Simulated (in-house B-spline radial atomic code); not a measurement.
Successive ionisation energies of rutherfordium; each step leads to the configuration of the next row (after the last: [Kr] 4d10 4f5/2(6) 4f7/2(3)). Dirac energy differences include first-order Breit, QED and recoil terms. NIST's values go from ground level to ground level; the uncertainty of those that are theory runs from under 0.1 % in few-electron ions to several per cent in heavy many-electron ones. Computed with a B-spline radial code for spherical atoms: Dirac-Hartree-Fock, jj configuration that fills j = l - 1/2 first, finite nuclei.

For ions that NIST doesn't list, the configuration is carried over from the isoelectronic series.

A number in brackets counts the electrons of a j subshell.

```csv
ion,configuration,ionisation energy (eV),highest orbital,largest mean radius (bohr)
Rf43+,[Kr] 4d10 4f14 5s1,1889.3,5s1/2,0.48234
Rf44+,[Kr] 4d10 4f14,?,?,?
Rf45+,[Kr] 4d10 4f5/2(6) 4f7/2(7),2338.5,4f7/2,0.29022
Rf46+,[Kr] 4d10 4f5/2(6) 4f7/2(6),2419.3,4f7/2,0.28868
Rf47+,[Kr] 4d10 4f5/2(6) 4f7/2(5),?,?,?
Rf48+,[Kr] 4d10 4f5/2(6) 4f7/2(4),2584.1,4f7/2,0.28574
```

**Question.** Fill in the row of Rf44+.

**Answer.** ionisation energy (eV): 2258.6; highest orbital: 4f7/2; largest mean radius (bohr): 0.29177.

**Question.** Fill in the row of Rf47+.

**Answer.** ionisation energy (eV): 2501.2; highest orbital: 4f7/2; largest mean radius (bohr): 0.28714.

Cost: 7 timed runs behind this took 0.62 to 1.8 s of wall time each (median 0.87 s), on one thread (processor not recorded).
